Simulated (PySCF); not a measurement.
CN, charge +1, singlet, geometry from GFN2-xTB (a state made from the parent by changing its charge); M062X/cc-pVDZ, ddCOSMO(chloroform) (PySCF).

The PySCF input:
```python
from pyscf import gto, scf, dft, solvent

mol = gto.M(
    atom='''
C    -0.00000000   -0.00000000   -0.59337256
N     0.00000000    0.00000000    0.50860505
''',
    basis='cc-pvdz',
    charge=1,
    verbose=4,
)

mf = dft.RKS(mol)
mf.xc = 'm062x'
mf = mf.ddCOSMO()
mf.with_solvent.eps = 4.7113
mf.kernel()
```

### Question
Write the output that PySCF gives for this input, abridged.

### Answer

```
PySCF version 2.14.0

[INPUT] verbose = 4
[INPUT] num. atoms = 2
[INPUT] num. electrons = 12
[INPUT] charge = 1
[INPUT] spin (= nelec alpha-beta = 2S) = 0
[INPUT] symmetry False subgroup None
[INPUT] Mole.unit = angstrom
[INPUT] Symbol           X                Y                Z      unit          X                Y                Z       unit  Magmom
[INPUT]  1 C      0.000000000000   0.000000000000  -0.593372560000 AA    0.000000000000   0.000000000000  -1.121311628232 Bohr   0.0
[INPUT]  2 N      0.000000000000   0.000000000000   0.508605050000 AA    0.000000000000   0.000000000000   0.961124250071 Bohr   0.0

nuclear repulsion = 20.1686882355441
number of shells = 10
number of NR pGTOs = 52
number of NR cGTOs = 28
basis = cc-pvdz
ecp = {}

******** <class 'pyscf.solvent._attach_solvent.ddCOSMORKS'> ********
method = ddCOSMORKS
initial guess = minao
damping factor = 0
level_shift factor = 0
DIIS = <class 'pyscf.scf.diis.CDIIS'>
diis_start_cycle = 1
diis_space = 8
diis_damp = 0
SCF conv_tol = 1e-09
SCF conv_tol_grad = None
SCF max_cycles = 50
direct_scf = True
direct_scf_tol = 1e-13
XC library pyscf.dft.libxc version 7.1.2
    S. Lehtola, C. Steigemann, M. J. T. Oliveira, and M. A. L. Marques,  SoftwareX 7, 1–5 (2018)
XC functionals = m062x
    Y. Zhao and D. G. Truhlar,  Theor. Chem. Acc. 120, 215 (2008)
    Y. Zhao and D. G. Truhlar,  Theor. Chem. Acc. 120, 215 (2008)
radial grids:
    Treutler-Ahlrichs [JCP 102, 346 (1995); DOI:10.1063/1.469408] (M4) radial grids

becke partition: Becke, JCP 88, 2547 (1988); DOI:10.1063/1.454033
pruning grids: <function nwchem_prune>
grids dens level: 3
symmetrized grids: False
atomic radii adjust function: <function treutler_atomic_radii_adjust>
small_rho_cutoff = 0
******** <class 'pyscf.solvent.ddcosmo.ddCOSMO'> ********
lebedev_order = 17 (110 grids per sphere)
lmax = 6
eta = 0.1
eps = 4.7113
frozen = False
equilibrium_solvation = False
radial grids:
    Treutler-Ahlrichs [JCP 102, 346 (1995); DOI:10.1063/1.469408] (M4) radial grids

becke partition: Becke, JCP 88, 2547 (1988); DOI:10.1063/1.454033
pruning grids: <function nwchem_prune>
grids dens level: 3
symmetrized grids: False
atomic radii adjust function: <function treutler_atomic_radii_adjust>
Set gradient conv threshold to 3.16228e-05
Initial guess from minao.
tot grids = 28024
tot grids = 28020
ddCOSMO E_diel = -7.42682191003031e-06
Solvent Energy = -7.42682191003031e-06
init E= -92.9295729221871
  HOMO = -0.413755338276532  LUMO = -0.315008470497712  gap/eV = 2.68704
ddCOSMO E_diel = -0.104159794259891
Solvent Energy = -0.104159794259891
cycle= 1 E= -92.1175133034991  delta_E= 0.812  |g|= 0.51  |ddm|= 1.61
  HOMO = -0.743426142279383  LUMO = -0.536259232973687  gap/eV = 5.63730
ddCOSMO E_diel = -0.112489354956049
Solvent Energy = -0.112489354956049
cycle= 2 E= -91.8234697175842  delta_E= 0.294  |g|=  1.3  |ddm|= 1.11
  HOMO = -0.732419901245608  LUMO = -0.509655365987662  gap/eV = 6.06173
ddCOSMO E_diel = -0.0945311690904165
Solvent Energy = -0.0945311690904165
cycle= 3 E= -92.196185170422  delta_E= -0.373  |g|= 0.191  |ddm|= 0.83
  HOMO = -0.682202602844279  LUMO = -0.465332302360895  gap/eV = 5.90134
ddCOSMO E_diel = -0.0923921462989706
Solvent Energy = -0.0923921462989706
cycle= 4 E= -92.2040243380693  delta_E= -0.00784  |g|= 0.0107  |ddm|= 0.114
  HOMO = -0.682241559907459  LUMO = -0.462188467331545  gap/eV = 5.98795
ddCOSMO E_diel = -0.0923664229772271
Solvent Energy = -0.0923664229772271
cycle= 5 E= -92.2040455931546  delta_E= -2.13e-05  |g|= 0.00352  |ddm|= 0.0108
  HOMO = -0.682477943688408  LUMO = -0.46222458065212  gap/eV = 5.99340
ddCOSMO E_diel = -0.0924206106057117
Solvent Energy = -0.0924206106057117
cycle= 6 E= -92.2040494403918  delta_E= -3.85e-06  |g|= 0.000655  |ddm|= 0.00363
  HOMO = -0.682479454863689  LUMO = -0.462184466252276  gap/eV = 5.99453
ddCOSMO E_diel = -0.0924282660726774
Solvent Energy = -0.0924282660726774
cycle= 7 E= -92.2040497861075  delta_E= -3.46e-07  |g|= 0.000616  |ddm|= 0.00117
  HOMO = -0.682433796984343  LUMO = -0.462136048978767  gap/eV = 5.99461
ddCOSMO E_diel = -0.0924320346978417
Solvent Energy = -0.0924320346978417
cycle= 8 E= -92.2040500629441  delta_E= -2.77e-07  |g|= 0.000158  |ddm|= 0.00147
  HOMO = -0.682425431568693  LUMO = -0.462125257952605  gap/eV = 5.99467
ddCOSMO E_diel = -0.0924334345972349
Solvent Energy = -0.0924334345972349
cycle= 9 E= -92.2040500822149  delta_E= -1.93e-08  |g|= 8.03e-06  |ddm|= 0.000495
  HOMO = -0.682424463953942  LUMO = -0.462124869336525  gap/eV = 5.99466
ddCOSMO E_diel = -0.0924334205726343
Solvent Energy = -0.0924334205726343
cycle= 10 E= -92.2040500822376  delta_E= -2.26e-11  |g|= 3.24e-07  |ddm|= 1.17e-05
  HOMO = -0.682424470147697  LUMO = -0.46212493500409  gap/eV = 5.99466
ddCOSMO E_diel = -0.0924334219857592
Solvent Energy = -0.0924334219857592
Extra cycle  E= -92.2040500822376  delta_E=    0  |g|= 1.12e-07  |ddm|= 3.1e-07
converged SCF energy = -92.2040500822376
```
